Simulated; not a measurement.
Species: U II. Configuration: [Rn] 5f3 7s2. Calculated with a radial shooting solver on a logarithmic mesh with Libxc functionals: scalar-relativistic Kohn-Sham, PBE, spin-polarised, spherical densities, finite nucleus; open shells are filled with parallel spins first (spin-orbit coupling, left out, can overturn this in heavy ions); Fermi nuclear charge, rms radius 5.8571 fm.

Unscreened Slater integrals over Kohn-Sham orbitals (eV). They are taken over the spin-up orbitals. Empty in this configuration: 6d.

\begin{tabular}{lr}
integral & value \\ \hline
F0(7s,7s) & 6.6803 \\
F0(7s,5f) & 8.3250 \\
G3(7s,5f) & 0.63864 \\
F0(7s,6p) & 8.1207 \\
G1(7s,6p) & 0.82863 \\
F0(7s,6s) & 8.3167 \\
G0(7s,6s) & 0.35440 \\
F0(7s,6d) & 7.3758 \\
G2(7s,6d) & 2.8101 \\
F0(5f,5f) & 17.272 \\
F2(5f,5f) & 8.4521 \\
F4(5f,5f) & 5.4566 \\
F6(5f,5f) & 3.9816 \\
F0(5f,6p) & 14.836 \\
F2(5f,6p) & 6.8994 \\
G2(5f,6p) & 5.0233 \\
G4(5f,6p) & 3.6349 \\
F0(5f,6s) & 16.823 \\
G3(5f,6s) & 5.6524 \\
F0(5f,6d) & 10.623 \\
F2(5f,6d) & 3.7069 \\
F4(5f,6d) & 2.0371 \\
G1(5f,6d) & 2.4688 \\
G3(5f,6d) & 1.7796 \\
G5(5f,6d) & 1.3217 \\
F0(6p,6p) & 13.614 \\
F2(6p,6p) & 7.4490 \\
F0(6p,6s) & 14.847 \\
G1(6p,6s) & 9.2740 \\
F0(6p,6d) & 10.254 \\
F2(6p,6d) & 4.7241 \\
G1(6p,6d) & 4.9945 \\
G3(6p,6d) & 3.1309 \\
F0(6s,6s) & 16.666 \\
F0(6s,6d) & 10.666 \\
G2(6s,6d) & 2.3831 \\
F0(6d,6d) & 8.6716 \\
F2(6d,6d) & 4.5562 \\
F4(6d,6d) & 3.0176 \\
\end{tabular}

Derived for the open shells (J is the average intra-shell exchange parameter used in DFT+U). 5f: F4/F2 = 0.646, F6/F2 = 0.471, J = (286 F2 + 195 F4 + 250 F6)/6435 = 0.6957 eV.

Timing: the run behind this took 0.47 s (wall time) on one thread (processor not recorded).
